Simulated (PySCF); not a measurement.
**Ga(NH2tBu)Et3: computed shieldings and shifts**

Ga(NH2tBu)Et3, C10H26GaN, point group C1.

Geometry:
```json
{"atom": "Ga1", "x (Å)": "-0.269", "y (Å)": "0.206", "z (Å)": "-0.878"}
{"atom": "N2", "x (Å)": "-0.258", "y (Å)": "0.195", "z (Å)": "1.298"}
{"atom": "C3", "x (Å)": "0.301", "y (Å)": "-0.847", "z (Å)": "2.194"}
{"atom": "C4", "x (Å)": "0.132", "y (Å)": "-0.407", "z (Å)": "3.649"}
{"atom": "C5", "x (Å)": "-0.456", "y (Å)": "-2.147", "z (Å)": "1.945"}
{"atom": "C6", "x (Å)": "1.779", "y (Å)": "-1.018", "z (Å)": "1.864"}
{"atom": "H7", "x (Å)": "0.192", "y (Å)": "1.090", "z (Å)": "1.501"}
{"atom": "H8", "x (Å)": "-1.245", "y (Å)": "0.338", "z (Å)": "1.521"}
{"atom": "H9", "x (Å)": "0.660", "y (Å)": "0.542", "z (Å)": "3.840"}
{"atom": "H10", "x (Å)": "0.541", "y (Å)": "-1.162", "z (Å)": "4.337"}
{"atom": "H11", "x (Å)": "-0.932", "y (Å)": "-0.265", "z (Å)": "3.900"}
{"atom": "H12", "x (Å)": "-1.534", "y (Å)": "-2.023", "z (Å)": "2.137"}
{"atom": "H13", "x (Å)": "-0.333", "y (Å)": "-2.483", "z (Å)": "0.907"}
{"atom": "H14", "x (Å)": "-0.085", "y (Å)": "-2.935", "z (Å)": "2.616"}
{"atom": "H15", "x (Å)": "1.916", "y (Å)": "-1.352", "z (Å)": "0.826"}
{"atom": "H16", "x (Å)": "2.328", "y (Å)": "-0.071", "z (Å)": "1.989"}
{"atom": "H17", "x (Å)": "2.233", "y (Å)": "-1.762", "z (Å)": "2.534"}
{"atom": "C18", "x (Å)": "1.669", "y (Å)": "0.345", "z (Å)": "-1.379"}
{"atom": "C19", "x (Å)": "1.849", "y (Å)": "0.944", "z (Å)": "-2.774"}
{"atom": "H20", "x (Å)": "2.149", "y (Å)": "-0.649", "z (Å)": "-1.339"}
{"atom": "H21", "x (Å)": "2.206", "y (Å)": "0.965", "z (Å)": "-0.638"}
{"atom": "H22", "x (Å)": "2.909", "y (Å)": "1.041", "z (Å)": "-3.069"}
{"atom": "H23", "x (Å)": "1.359", "y (Å)": "0.330", "z (Å)": "-3.548"}
{"atom": "H24", "x (Å)": "1.404", "y (Å)": "1.951", "z (Å)": "-2.845"}
{"atom": "C25", "x (Å)": "-1.253", "y (Å)": "1.956", "z (Å)": "-1.013"}
{"atom": "C26", "x (Å)": "-0.548", "y (Å)": "3.150", "z (Å)": "-0.375"}
{"atom": "H27", "x (Å)": "-2.280", "y (Å)": "1.859", "z (Å)": "-0.614"}
{"atom": "H28", "x (Å)": "-1.392", "y (Å)": "2.152", "z (Å)": "-2.092"}
{"atom": "H29", "x (Å)": "-1.069", "y (Å)": "4.109", "z (Å)": "-0.544"}
{"atom": "H30", "x (Å)": "-0.455", "y (Å)": "3.050", "z (Å)": "0.722"}
{"atom": "H31", "x (Å)": "0.478", "y (Å)": "3.272", "z (Å)": "-0.762"}
{"atom": "C32", "x (Å)": "-1.308", "y (Å)": "-1.422", "z (Å)": "-1.413"}
{"atom": "C33", "x (Å)": "-1.883", "y (Å)": "-1.287", "z (Å)": "-2.822"}
{"atom": "H34", "x (Å)": "-2.128", "y (Å)": "-1.600", "z (Å)": "-0.694"}
{"atom": "H35", "x (Å)": "-0.661", "y (Å)": "-2.316", "z (Å)": "-1.361"}
{"atom": "H36", "x (Å)": "-2.461", "y (Å)": "-2.173", "z (Å)": "-3.139"}
{"atom": "H37", "x (Å)": "-2.556", "y (Å)": "-0.418", "z (Å)": "-2.905"}
{"atom": "H38", "x (Å)": "-1.089", "y (Å)": "-1.142", "z (Å)": "-3.575"}
```

GIAO calculations in PySCF 2.14 on the PBE0-D3(BJ)/def2-SVP structure: isolated species, non-relativistic, equivalent atoms averaged; basis pcSseg-1 (pcSseg-2 on Ga).

Task: Give the isotropic shieldings (ppm) with B3LYP, PBE, PBE0.

Result: 
```json
{"atoms": "Ga1", "environment": "Ga bonded to 3 C, N", "B3LYP": "1343", "PBE": "1301", "PBE0": "1374"}
{"atoms": "N2", "environment": "nitrogen bonded to C, Ga, 2 H", "B3LYP": "172.1", "PBE": "169.6", "PBE0": "179.2"}
{"atoms": "C3", "environment": "carbon bonded to 3 C, N", "B3LYP": "127.4", "PBE": "127.1", "PBE0": "134.5"}
{"atoms": "C4/C5/C6", "environment": "carbon bonded to C, 3 H", "B3LYP": "146.3", "PBE": "147.1", "PBE0": "152.1"}
{"atoms": "C19/C26/C33", "environment": "carbon bonded to C, 3 H", "B3LYP": "165.1", "PBE": "165.9", "PBE0": "171.1"}
{"atoms": "C18/C25/C32", "environment": "carbon bonded to C, Ga, 2 H", "B3LYP": "172.0", "PBE": "172.0", "PBE0": "179.2"}
{"atoms": "H7/H8", "environment": "hydrogen on a nitrogen bonded to C, Ga", "B3LYP": "29.85", "PBE": "29.57", "PBE0": "29.76"}
{"atoms": "H22/H23/H24/H29/H30/H31/H36/H37/H38", "environment": "hydrogen on a carbon bonded to C", "B3LYP": "30.24", "PBE": "30.02", "PBE0": "30.16"}
{"atoms": "H9/H10/H11/H12/H13/H14/H15/H16/H17", "environment": "hydrogen on a carbon bonded to C", "B3LYP": "30.26", "PBE": "30.06", "PBE0": "30.16"}
{"atoms": "H20/H21/H27/H28/H34/H35", "environment": "hydrogen on a carbon bonded to C, Ga", "B3LYP": "31.20", "PBE": "30.87", "PBE0": "31.13"}
{"atoms": "HOMO–LUMO gap (eV)", "environment": "–", "B3LYP": "5.99", "PBE": "4.46", "PBE0": "6.50"}
```

Task: And the chemical shifts, against references computed in the same way?

Result: 
```json
{"atoms": "Ga1", "nucleus, reference": "⁷¹Ga, [Ga(H2O)6]3+", "B3LYP": "456", "PBE": "446", "PBE0": "443"}
{"atoms": "N2", "nucleus, reference": "¹⁵N, NH3", "B3LYP": "91.5", "PBE": "95.5", "PBE0": "86.5"}
{"atoms": "C3", "nucleus, reference": "¹³C, TMS", "B3LYP": "51.8", "PBE": "52.9", "PBE0": "49.9"}
{"atoms": "C4/C5/C6", "nucleus, reference": "¹³C, TMS", "B3LYP": "32.9", "PBE": "33.0", "PBE0": "32.3"}
{"atoms": "C19/C26/C33", "nucleus, reference": "¹³C, TMS", "B3LYP": "14.1", "PBE": "14.1", "PBE0": "13.3"}
{"atoms": "C18/C25/C32", "nucleus, reference": "¹³C, TMS", "B3LYP": "7.2", "PBE": "8.0", "PBE0": "5.2"}
{"atoms": "H7/H8", "nucleus, reference": "¹H, TMS", "B3LYP": "1.54", "PBE": "1.63", "PBE0": "1.50"}
{"atoms": "H22/H23/H24/H29/H30/H31/H36/H37/H38", "nucleus, reference": "¹H, TMS", "B3LYP": "1.14", "PBE": "1.18", "PBE0": "1.11"}
{"atoms": "H9/H10/H11/H12/H13/H14/H15/H16/H17", "nucleus, reference": "¹H, TMS", "B3LYP": "1.12", "PBE": "1.14", "PBE0": "1.11"}
{"atoms": "H20/H21/H27/H28/H34/H35", "nucleus, reference": "¹H, TMS", "B3LYP": "0.18", "PBE": "0.33", "PBE0": "0.13"}
```

Task: Which part of the shielding of Ga1 depends on the functional?

Result: Diamagnetic: B3LYP 2649, PBE 2649, PBE0 2649 ppm; paramagnetic: B3LYP -1306, PBE -1348, PBE0 -1275 ppm. The diamagnetic part, set mainly by inner electrons, hardly moves; the paramagnetic part goes with low-lying magnetically allowed excitations and carries the spread.

Relativistic effects, spin–orbit coupling among them, are left out; they matter for Ga and for the light atoms bonded to it. Experimental scales use liquid or dissolved standards, which lie at an offset from isolated NH3 (liquid NH3: subtract about 20 ppm).

Wall time of the runs with 38 atoms in the input: PBE/pcSseg-1 Ga:pcSseg-2 NMR shielding, 3.2 min; B3LYP/pcSseg-1 Ga:pcSseg-2 NMR shielding, 3.2 min; PBE0/pcSseg-1 Ga:pcSseg-2 NMR shielding, 4.1 min. They ran on 2 threads of Intel Xeon at 2.7 GHz. This isn't a like-for-like benchmark. The hosts were shared with other jobs.
